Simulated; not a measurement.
The numbers below are computed, except where a source is named.
Ru2+, configuration [Kr] 4d6 (the NIST ground configuration). Level of theory: Dirac Kohn-Sham, PBE, spin-unpolarised, spherical densities, point nucleus; open shells are shared between the two j in proportion to 2j + 1; speed of light set to 411.108 atomic units (3 times the physical value, a model run) (a radial shooting solver on a logarithmic mesh with Libxc functionals).

Normalised radial functions P(r) = r R(r) (large component), r in bohr:

```
   r/bohr * 4p3/2 (the largest magnitude, 1.05, reaches the edge; | marks zero)
 0.003644                             *
  0.00486                             *
 0.006534                             *
 0.008715                             |*
  0.01162                             |*
  0.01563                             | *
  0.02084                             |  *
   0.0278                             |   *
  0.03708                             |     *
  0.04985                             |       *
  0.06649                             |        *
  0.08868                             |        *
   0.1192                             |     *
    0.159                            *|
   0.2121                    *        |
   0.2829               *             |
   0.3803                  *          |
   0.5073                             |*
   0.6766                             |                *
   0.9096                             |                          *
    1.213                             |                        *
    1.618                             |               *
    2.158                             |      *
    2.902                             | *
     3.87                             *
    5.162                             *
     6.94                             *
    9.256                             *
```

4p3/2: eigenvalue -65.240 eV, 2 radial nodes at r = 0.154, 0.494 bohr, <r> = 1.13 bohr, 90 % of the charge inside 1.67 bohr.

Run time: the calculation behind this took 0.12 s (wall time) on one thread (processor not recorded).
